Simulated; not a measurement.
All-electron atom: Th5+ in [Hg] 6p5 (the NIST ground configuration). Calculated with a radial shooting solver on a logarithmic mesh with Libxc functionals: non-relativistic Kohn-Sham, PBE, spin-polarised, spherical densities, point nucleus; open shells are filled with parallel spins first (spin-orbit coupling, left out, can overturn this in heavy ions); relativity is left out, which matters for an element this heavy.

Radial electron density D(r) = 4 pi r^2 rho(r):

r (bohr),D(r) (e/bohr),spin D(r)
0.001167,7.293,-0.00000624
0.001348,9.416,-0.00000755
0.001556,12.10,-0.00000881
0.001798,15.45,-0.00000970
0.002093,19.86,-0.00000953
0.002417,24.98,-0.00000710
0.002791,31.16,-3.43e-07
0.003249,38.89,0.0000155
0.003752,47.40,0.0000450
0.004334,56.98,0.0000989
0.005045,68.02,0.000200
0.005827,78.97,0.000365
0.006729,89.80,0.000636
0.007771,99.79,0.00107
0.009047,108.5,0.00180
0.01045,114.1,0.00286
0.01207,116.6,0.00441
0.01405,115.9,0.00675
0.01622,113.0,0.00975
0.01874,109.6,0.0135
0.02181,108.0,0.0182
0.02519,111.0,0.0228
0.02909,119.8,0.0265
0.0336,133.6,0.0280
0.03911,150.2,0.0259
0.04517,162.5,0.0196
0.05217,166.8,0.0102
0.06073,161.3,0.000922
0.07013,150.7,-0.00139
0.081,142.4,0.00739
0.09429,143.4,0.0277
0.1089,152.7,0.0475
0.1258,160.6,0.0527
0.1452,156.2,0.0355
0.1691,135.8,0.00662
0.1953,113.1,-0.000140
0.2255,102.6,0.0327
0.2625,108.8,0.0869
0.3032,117.5,0.103
0.3502,112.3,0.0585
0.4077,88.14,0.00200
0.4708,60.44,0.0248
0.5437,42.17,0.134
0.6279,36.12,0.231
0.731,34.78,0.196
0.8442,30.54,0.0572
0.975,22.72,-0.0134
1.135,14.76,0.142
1.311,10.24,0.464
1.514,8.108,0.756
1.762,6.454,0.830
2.035,4.508,0.658
2.351,2.524,0.389
2.715,1.096,0.173
3.16,0.3377,0.0534
3.65,0.08037,0.0126
4.215,0.01336,0.00206
4.907,0.001294,0.000192

D(r) has 4 maxima, at r = 0.0126, 0.0517, 0.130, 0.313 bohr, and minima at 0.0215, 0.0864, 0.229 bohr, inside which lie 1.91, 11.45, 30.83 electrons.

Timing: the calculation behind this took 0.22 s (wall time) on one thread (processor not recorded).
